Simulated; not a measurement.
Intended: C$_{3}$H$_{7}$O, doublet, geometry from GFN2-xTB, R2SCAN/def2-SV(P).

Here is a job for the program.
Input:
```yaml
crystal:
  periodic: [false, false, false]
  atoms:
    - {symbol: O, position_ang: [-0.05892672, 1.35633054, -0.11322781]}
    - {symbol: C, position_ang: [-0.02863471, 0.02565496, 0.35439911]}
    - {symbol: H, position_ang: [0.82063304, 1.73921461, -0.02733603]}
    - {symbol: H, position_ang: [0.14012484, 0.02515463, 1.45324908]}
    - {symbol: C, position_ang: [-1.32028118, -0.61414156, 0.06029069]}
    - {symbol: C, position_ang: [1.14796001, -0.75883329, -0.27258888]}
    - {symbol: H, position_ang: [1.05098018, -0.75215105, -1.35533659]}
    - {symbol: H, position_ang: [-2.03739428, -0.10086714, -0.54501858]}
    - {symbol: H, position_ang: [2.09748678, -0.30189391, 0.00291482]}
    - {symbol: H, position_ang: [-1.53264840, -1.58991250, 0.44633478]}
    - {symbol: H, position_ang: [1.13796680, -1.78626957, 0.07840942]}
basis:
  gaussian:
    orbitals: def2-SV_P_.json
hamiltonian:
  xc: r2scan
```
The basis file holds def2-SV(P) in the JSON format of the Basis Set Exchange.

Output, abridged:

```
Functional definition: r2SCAN
967 factors; their error is unknown
mean field evaluation 1: about -5254.7762 eV, gradient 5.8e1 eV
mean field evaluation 2: about -5249.8808 eV, gradient 7.5e1 eV
mean field evaluation 4: about -5262.5627 eV, gradient 3.1e0 eV
mean field evaluation 8: about -5262.5858 eV, gradient 5.9e-2 eV
mean field evaluation 16: about -5262.5405 eV, gradient 2.6e-5 eV
mean field -5262.54051707 eV, -193.3947969243 hartree, gradient 2.6e-5 eV, S^2 0.750000; 0 other end points of the search recorded, 0 dependent functions left out
reference -5262.54052682 eV, -193.3947972824 hartree; 17, 16 occupied and 53, 54 virtual orbitals, 967 factors
Total energy: -5262.54052682 eV, -193.3947972824 hartree
```

Problem. Diagnose this run.

Solution. The magnetization block was left out for an open shell. The run ends without an error, but with the result of another method (restricted open-shell): -193.39480 Eh against -193.39750 Eh for the correct input (1.70 kcal/mol). Signs: <S^2> 0.75 in place of 0.76. Mend: spin_polarized with the unpaired electrons.
```diff
   xc: r2scan
+magnetization: {spin_polarized: true, initial_magnetization: 1}
```
